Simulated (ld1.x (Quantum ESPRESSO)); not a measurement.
## Pseudopotential generation for iridium: PAW, LDA (PZ), scalar-relativistic.

ld1.x (Quantum ESPRESSO) 7.5 input, shortened:

```
&input
   title='Ir', zed=77., rel=1, dft='PZ', iswitch=3,
   config='[Xe] 4f14 5d7 6s1.5 6p0.5'
 /
 &inputp
   pseudotype=3, lpaw=.true., tm=.true., lloc=-1, rcloc=0.80,
   nlcc=.true., new_core_ps=.true.,
   which_augfun='BG', rmatch_augfun=0.90
 /
8
5S  1  0   2.00   0.00  1.25  1.40  0.0
6S  2  0   1.50   0.00  1.25  1.40  0.0
5P  2  1   6.00   0.00  1.65  1.75  0.0
6P  3  1   0.50   0.00  1.65  1.75  0.0
5D  3  2   7.00   0.00  1.80  2.10  0.0
5D  3  2   0.00   0.75  1.80  2.10  0.0
4F  4  3  14.00   0.00  0.90  0.95  0.0
4F  4  3   0.00  -0.50  0.90  0.95  0.0
 &test
   configts(1)='4f14 5s2 5p6 5d7 6s1.5 6p0.5'
 /
```

All-electron outer shells of the reference configuration (LDA (PZ), scalar-relativistic, ld1.x):

```
shell  level (eV)  outermost node (bohr)  outermost maximum (bohr)
   4p     -497.13                   0.23                      0.42
   4d     -291.85                   0.21                      0.42
   5s      -99.28                   0.50                      0.89
   4f      -63.52                      –                      0.39
   5p      -55.91                   0.54                      1.01
   5d       -8.28                   0.59                      1.31
   6s       -7.28                   1.17                      2.38
   6p       -1.87                   1.39                      3.38
```

Calculated quality:

| Item | Value |
| --- | --- |
| Ghost test | ghost state, extra bound levels that the all-electron valence spectrum of the same l lacks: s at -1913.3 eV (p not tested); a true bound ghost makes a file unfit for plane-wave use (spherical-Bessel basis up to 400 Ry, 20 bohr box) |
| Configuration tests | test run stopped at test 4 of 9 (negative rho) |
| Lowest eigenvalue of the overlap operator | -0.25 (p channel); it is negative, so in a basis up to 400 Ry S is not positive definite and the file is unfit for use |

Note: ghost state, extra bound levels that the all-electron valence spectrum of the same l lacks: s at -1913.3 eV (p not tested). A true bound ghost makes a file unfit for plane-wave use. Its overlap operator is not positive definite in a basis up to 400 Ry (lowest eigenvalue p -0.25), so the file is unfit for use: the generalised eigenproblem breaks down once the basis is large enough, and its test numbers describe a broken file.

Generation and tests took about 4.2 s on one core of a shared server CPU.
